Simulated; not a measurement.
Geometry optimisation of cis-HfF2(guanMe)2 (C₁₀H₂₄F₂HfN₆).

```yaml
crystal:
  periodic: [false, false, false]
  atoms:
    - {symbol: Hf, position_ang: [0.629930, 0.001430, 0.627250]}
    - {symbol: F, position_ang: [0.585490, -0.107100, 2.528140]}
    - {symbol: F, position_ang: [2.531160, 0.103930, 0.596460]}
    - {symbol: N, position_ang: [-1.423280, 0.674640, 0.625400]}
    - {symbol: C, position_ang: [-2.839500, 0.398110, 0.463690]}
    - {symbol: C, position_ang: [-0.986980, 1.903590, 0.875900]}
    - {symbol: N, position_ang: [-1.820800, 2.913390, 1.311700]}
    - {symbol: C, position_ang: [-2.691320, 2.721200, 2.448740]}
    - {symbol: C, position_ang: [-1.602320, 4.288140, 0.933910]}
    - {symbol: N, position_ang: [0.312740, 2.077700, 0.598550]}
    - {symbol: C, position_ang: [1.100160, 3.024770, 1.382190]}
    - {symbol: H, position_ang: [-3.399630, 1.304240, 0.214430]}
    - {symbol: H, position_ang: [-3.268740, -0.045510, 1.368050]}
    - {symbol: H, position_ang: [-2.954760, -0.323520, -0.347970]}
    - {symbol: H, position_ang: [-2.614220, 1.696440, 2.799400]}
    - {symbol: H, position_ang: [-2.391040, 3.387690, 3.265380]}
    - {symbol: H, position_ang: [-3.731480, 2.943120, 2.189400]}
    - {symbol: H, position_ang: [-0.978800, 4.321100, 0.044850]}
    - {symbol: H, position_ang: [-1.132830, 4.878930, 1.729040]}
    - {symbol: H, position_ang: [-2.570860, 4.741140, 0.700620]}
    - {symbol: H, position_ang: [2.058450, 2.545370, 1.604230]}
    - {symbol: H, position_ang: [1.297860, 3.947680, 0.824870]}
    - {symbol: H, position_ang: [0.609730, 3.276870, 2.327770]}
    - {symbol: N, position_ang: [0.593300, -2.073850, 0.306270]}
    - {symbol: C, position_ang: [1.366020, -3.027780, 1.096180]}
    - {symbol: C, position_ang: [0.876800, -1.900400, -0.992110]}
    - {symbol: N, position_ang: [1.304400, -2.913440, -1.826450]}
    - {symbol: C, position_ang: [0.914120, -4.284860, -1.608450]}
    - {symbol: C, position_ang: [2.445800, -2.731620, -2.693630]}
    - {symbol: N, position_ang: [0.639660, -0.668510, -1.427530]}
    - {symbol: C, position_ang: [0.484490, -0.388830, -2.843870]}
    - {symbol: H, position_ang: [2.309580, -3.290620, 0.607600]}
    - {symbol: H, position_ang: [0.798720, -3.944440, 1.294570]}
    - {symbol: H, position_ang: [1.591710, -2.549220, 2.054070]}
    - {symbol: H, position_ang: [0.024150, -4.309800, -0.985850]}
    - {symbol: H, position_ang: [0.677830, -4.735720, -2.577250]}
    - {symbol: H, position_ang: [1.703460, -4.882680, -1.138110]}
    - {symbol: H, position_ang: [2.807850, -1.711150, -2.612690]}
    - {symbol: H, position_ang: [2.186610, -2.947500, -3.735050]}
    - {symbol: H, position_ang: [3.253990, -3.408250, -2.393300]}
    - {symbol: H, position_ang: [-0.318970, 0.341690, -2.960430]}
    - {symbol: H, position_ang: [1.394690, 0.045310, -3.270460]}
    - {symbol: H, position_ang: [0.226850, -1.291690, -3.405520]}
basis:
  gaussian: {orbitals: def2-SVP, fitting: {mean_field: def2-universal-jkfit}}
hamiltonian: {xc: r2scan, dispersion: d4}
scf: {lower_state_search: "off"}
output: {orbitals: {seedname: orbitals}}
relax: {f_tol: 0.03, max_steps: 70}
```

```sh
$ dft run in.yaml --threads 2 --pin off --events-out ev --progress --plain --max-ram 32768MiB --backend cuda --devices 0, --max-vram 18GiB
```

Output, abridged:

```
Functional definition: r2SCAN
mean field -26417.02776403 eV, -970.8078642237 hartree, gradient 2.7e-6 eV, S^2 0.000000; 0 other end points of the search recorded, 0 dependent functions left out
relax step   1: F+E_penalty+E_count = -26417.44888417 eV  Δ(F+E_penalty+E_count) = +0.000e0 eV  max|allowed force component| = 2.041e0 eV/Å  Δτ_max = 0.0000 Å  (19 SCF iters, accepted)
mean field -26417.71492884 eV, -970.8331170646 hartree, gradient 1.9e-6 eV, S^2 0.000000; 0 other end points of the search recorded, 0 dependent functions left out
relax step   2: F+E_penalty+E_count = -26418.12768165 eV  Δ(F+E_penalty+E_count) = -6.788e-1 eV  max|allowed force component| = 4.436e-1 eV/Å  Δτ_max = 0.1936 Å  (25 SCF iters, accepted)
mean field -26417.81391482 eV, -970.8367547320 hartree, gradient 7.4e-6 eV, S^2 0.000000; 0 other end points of the search recorded, 0 dependent functions left out
relax step   3: F+E_penalty+E_count = -26418.22516741 eV  Δ(F+E_penalty+E_count) = -9.749e-2 eV  max|allowed force component| = 2.901e-1 eV/Å  Δτ_max = 0.1314 Å  (21 SCF iters, accepted)
mean field -26417.87045128 eV, -970.8388324090 hartree, gradient 1.6e-6 eV, S^2 0.000000; 0 other end points of the search recorded, 0 dependent functions left out
relax step   4: F+E_penalty+E_count = -26418.28026810 eV  Δ(F+E_penalty+E_count) = -5.510e-2 eV  max|allowed force component| = 3.527e-1 eV/Å  Δτ_max = 0.1949 Å  (25 SCF iters, accepted)
mean field -26417.89931866 eV, -970.8398932654 hartree, gradient 1.1e-6 eV, S^2 0.000000; 0 other end points of the search recorded, 0 dependent functions left out
relax step   5: F+E_penalty+E_count = -26418.30982260 eV  Δ(F+E_penalty+E_count) = -2.955e-2 eV  max|allowed force component| = 1.846e-1 eV/Å  Δτ_max = 0.0778 Å  (20 SCF iters, accepted)
mean field -26417.92901534 eV, -970.8409845985 hartree, gradient 2.3e-6 eV, S^2 0.000000; 0 other end points of the search recorded, 0 dependent functions left out
relax step   6: F+E_penalty+E_count = -26418.34181431 eV  Δ(F+E_penalty+E_count) = -3.199e-2 eV  max|allowed force component| = 1.729e-1 eV/Å  Δτ_max = 0.1951 Å  (20 SCF iters, accepted)
mean field -26417.94383566 eV, -970.8415292351 hartree, gradient 2.9e-6 eV, S^2 0.000000; 0 other end points of the search recorded, 0 dependent functions left out
relax step   7: F+E_penalty+E_count = -26418.35867152 eV  Δ(F+E_penalty+E_count) = -1.686e-2 eV  max|allowed force component| = 1.939e-1 eV/Å  Δτ_max = 0.1955 Å  (19 SCF iters, accepted)
mean field -26417.95525499 eV, -970.8419488876 hartree, gradient 1.3e-6 eV, S^2 0.000000; 0 other end points of the search recorded, 0 dependent functions left out
relax step   8: F+E_penalty+E_count = -26418.37143198 eV  Δ(F+E_penalty+E_count) = -1.276e-2 eV  max|allowed force component| = 1.774e-1 eV/Å  Δτ_max = 0.1011 Å  (19 SCF iters, accepted)
mean field -26417.96844059 eV, -970.8424334495 hartree, gradient 2.1e-6 eV, S^2 0.000000; 0 other end points of the search recorded, 0 dependent functions left out
relax step   9: F+E_penalty+E_count = -26418.38872330 eV  Δ(F+E_penalty+E_count) = -1.729e-2 eV  max|allowed force component| = 1.444e-1 eV/Å  Δτ_max = 0.1951 Å  (21 SCF iters, accepted)
mean field -26417.98015200 eV, -970.8428638359 hartree, gradient 1.6e-6 eV, S^2 0.000000; 0 other end points of the search recorded, 0 dependent functions left out
relax step  10: F+E_penalty+E_count = -26418.40239974 eV  Δ(F+E_penalty+E_count) = -1.368e-2 eV  max|allowed force component| = 9.814e-2 eV/Å  Δτ_max = 0.1318 Å  (19 SCF iters, accepted)
mean field -26417.98790739 eV, -970.8431488413 hartree, gradient 2.9e-6 eV, S^2 0.000000; 0 other end points of the search recorded, 0 dependent functions left out
relax step  11: F+E_penalty+E_count = -26418.41345522 eV  Δ(F+E_penalty+E_count) = -1.106e-2 eV  max|allowed force component| = 8.318e-2 eV/Å  Δτ_max = 0.1557 Å  (18 SCF iters, accepted)
mean field -26417.99090975 eV, -970.8432591761 hartree, gradient 2.6e-6 eV, S^2 0.000000; 0 other end points of the search recorded, 0 dependent functions left out
relax step  12: F+E_penalty+E_count = -26418.41938555 eV  Δ(F+E_penalty+E_count) = -5.930e-3 eV  max|allowed force component| = 1.062e-1 eV/Å  Δτ_max = 0.1598 Å  (19 SCF iters, accepted)
mean field -26417.99449544 eV, -970.8433909476 hartree, gradient 1.8e-6 eV, S^2 0.000000; 0 other end points of the search recorded, 0 dependent functions left out
relax step  13: F+E_penalty+E_count = -26418.42404396 eV  Δ(F+E_penalty+E_count) = -4.658e-3 eV  max|allowed force component| = 5.662e-2 eV/Å  Δτ_max = 0.0535 Å  (20 SCF iters, accepted)
mean field -26417.99585508 eV, -970.8434409134 hartree, gradient 2.0e-6 eV, S^2 0.000000; 0 other end points of the search recorded, 0 dependent functions left out
relax step  14: F+E_penalty+E_count = -26418.42776936 eV  Δ(F+E_penalty+E_count) = -3.725e-3 eV  max|allowed force component| = 6.190e-2 eV/Å  Δτ_max = 0.0880 Å  (19 SCF iters, accepted)
mean field -26417.99544365 eV, -970.8434257938 hartree, gradient 2.4e-6 eV, S^2 0.000000; 0 other end points of the search recorded, 0 dependent functions left out
relax step  15: F+E_penalty+E_count = -26418.42954133 eV  Δ(F+E_penalty+E_count) = -1.772e-3 eV  max|allowed force component| = 2.824e-2 eV/Å  Δτ_max = 0.1004 Å  (18 SCF iters, accepted)
Total energy: -26418.42957023 eV, -970.8593796511 hartree
Atom 0 at     1.322193    -0.001804     1.320370 Å, force     0.028240    -0.000202     0.027493 eV/Å
Atom 1 at     1.315556    -0.655032     3.155077 Å, force     0.002023     0.003326    -0.004021 eV/Å
Atom 2 at     3.158303     0.647668     1.315142 Å, force    -0.004368    -0.003482     0.002467 eV/Å
Atom 3 at    -0.892242     0.444294     1.199732 Å, force    -0.012317     0.001215    -0.010226 eV/Å
Atom 4 at    -2.035045    -0.225377     0.627002 Å, force    -0.013272    -0.004621    -0.025112 eV/Å
Atom 5 at    -0.700175     1.764636     1.100239 Å, force     0.007764    -0.002914     0.024328 eV/Å
Atom 6 at    -1.720829     2.678118     0.970007 Å, force    -0.012580     0.007361    -0.006810 eV/Å
Atom 7 at    -3.005808     2.472508     1.605003 Å, force    -0.019628    -0.000913     0.008275 eV/Å
Atom 8 at    -1.557319     3.907471     0.224139 Å, force    -0.002886     0.013020    -0.000510 eV/Å
Atom 9 at     0.603735     2.095741     1.135908 Å, force    -0.019806     0.003271    -0.008436 eV/Å
Atom 10 at     1.096493     3.377093     1.591480 Å, force    -0.012640    -0.003711    -0.005556 eV/Å
Atom 11 at    -2.506085     0.363072    -0.184649 Å, force     0.014920    -0.021809     0.022294 eV/Å
Atom 12 at    -2.822075    -0.457902     1.369844 Å, force     0.013762     0.000666    -0.010940 eV/Å
Atom 13 at    -1.711541    -1.190914     0.200517 Å, force    -0.014296     0.027284     0.011794 eV/Å
Atom 14 at    -2.940324     1.634927     2.310940 Å, force     0.000700     0.014566    -0.012490 eV/Å
Atom 15 at    -3.284221     3.377509     2.176325 Å, force     0.007182    -0.023701    -0.019238 eV/Å
Atom 16 at    -3.815513     2.265670     0.878938 Å, force     0.025533     0.006508     0.019688 eV/Å
Atom 17 at    -0.652139     3.851114    -0.393266 Å, force    -0.003898     0.000432     0.005538 eV/Å
Atom 18 at    -1.489493     4.800451     0.874228 Å, force    -0.000351    -0.010158    -0.012070 eV/Å
Atom 19 at    -2.421803     4.044283    -0.451083 Å, force     0.020207    -0.004288     0.013794 eV/Å
Atom 20 at     2.074343     3.231436     2.075605 Å, force     0.002693     0.000350     0.003450 eV/Å
Atom 21 at     1.256724     4.098690     0.769150 Å, force    -0.000383     0.007745    -0.001545 eV/Å
Atom 22 at     0.417892     3.849523     2.325995 Å, force     0.001448    -0.003626    -0.004268 eV/Å
Atom 23 at     1.128431    -2.097911     0.599517 Å, force    -0.008818    -0.002552    -0.019620 eV/Å
Atom 24 at     1.573679    -3.382729     1.092456 Å, force    -0.004967     0.003324    -0.012844 eV/Å
Atom 25 at     1.097900    -1.765312    -0.704017 Å, force     0.023849     0.003302     0.007553 eV/Å
Atom 26 at     0.964191    -2.676816    -1.726032 Å, force    -0.006051    -0.007040    -0.013276 eV/Å
Atom 27 at     0.210133    -3.901542    -1.565669 Å, force    -0.001114    -0.013708    -0.003023 eV/Å
Atom 28 at     1.603879    -2.474050    -3.009144 Å, force     0.007621     0.000852    -0.019406 eV/Å
Atom 29 at     1.205903    -0.445324    -0.894574 Å, force    -0.010603    -0.001119    -0.012834 eV/Å
Atom 30 at     0.639620     0.228983    -2.037931 Å, force    -0.024142     0.004060    -0.012685 eV/Å
Atom 31 at     2.306068    -3.860194     0.415080 Å, force    -0.004294     0.003698     0.001438 eV/Å
Atom 32 at     0.745806    -4.098410     1.250726 Å, force    -0.001765    -0.007780    -0.000542 eV/Å
Atom 33 at     2.056848    -3.241070     2.071357 Å, force     0.003760    -0.000241     0.002811 eV/Å
Atom 34 at    -0.409026    -3.842302    -0.661864 Å, force     0.005871    -0.000448    -0.003900 eV/Å
Atom 35 at    -0.463970    -4.033063    -2.431864 Å, force     0.014096     0.004124     0.020328 eV/Å
Atom 36 at     0.854347    -4.798745    -1.497377 Å, force    -0.012190     0.010266    -0.000342 eV/Å
Atom 37 at     2.314511    -1.640666    -2.941133 Å, force    -0.012270    -0.014205     0.000687 eV/Å
Atom 38 at     0.881201    -2.262374    -3.820644 Å, force     0.019772    -0.006587     0.025876 eV/Å
Atom 39 at     2.170662    -3.382177    -3.286721 Å, force    -0.019375     0.023962     0.007256 eV/Å
Atom 40 at     0.218883     1.197013    -1.714433 Å, force     0.011346    -0.026607    -0.014186 eV/Å
Atom 41 at     1.385355     0.457233    -2.823476 Å, force    -0.010835    -0.000480     0.013806 eV/Å
Atom 42 at    -0.175026    -0.353730    -2.510908 Å, force     0.022063     0.020863     0.015006 eV/Å
Dipole moment:    -1.075407     0.002451    -1.073076 e Å
Checks for a lower state left out: stability, starts, cluster_reference, orbital_swaps, neighbouring_geometries, increment
```

It took 98 s on 2 threads of AMD EPYC 7R13 on a shared host and a share (18 GiB) of an NVIDIA H100 80GB HBM3.

In the def2 sets Hf takes a core potential; there is no spin–orbit coupling. Single mean-field runs in def2-SVP are fitted with def2-universal-jkfit.
